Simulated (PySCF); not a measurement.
SMILES C=[CH][Ga]([CH]=C)[N](C)C (C6H12GaN) (GFN2-xTB optimised geometry):

```
20

Ga    -0.258     0.509     0.000
C     -1.285    -1.239    -0.016
C     -0.860    -2.347     0.578
H     -2.262    -1.258    -0.501
H     -1.434    -3.266     0.588
H      0.096    -2.389     1.085
C     -1.196     2.303     0.000
C     -2.512     2.345     0.169
H     -0.657     3.236    -0.157
H     -3.082     3.266     0.166
H     -3.089     1.441     0.328
N      1.595     0.509     0.000
C      2.391     1.681     0.306
C      2.415    -0.648    -0.299
H      3.034     1.508     1.181
H      3.038     1.958    -0.537
H      1.726     2.519     0.528
H      3.089    -0.446    -1.143
H      3.033    -0.939     0.561
H      1.767    -1.486    -0.568
```

Level of theory: PBE0/def2-SVP (PySCF).

Task: What are the frontier orbital energies and the dipole moment?

Result: HOMO-2 -7.75 eV, HOMO-1 -7.55 eV, HOMO -5.99 eV, LUMO -0.93 eV, LUMO+1 0.27 eV; dipole moment 0.27 D.

Meta-Löwdin charges at PBE0/def2-SVP: Ga1 0.50, C2 -0.28, C3 -0.19, H4 0.11, H5 0.10, H6 0.10, C7 -0.28, C8 -0.19, H9 0.10, H10 0.10, H11 0.10, N12 -0.34, C13 -0.18, C14 -0.18, H15 0.09, H16 0.08, H17 0.10, H18 0.09, H19 0.08, H20 0.10.
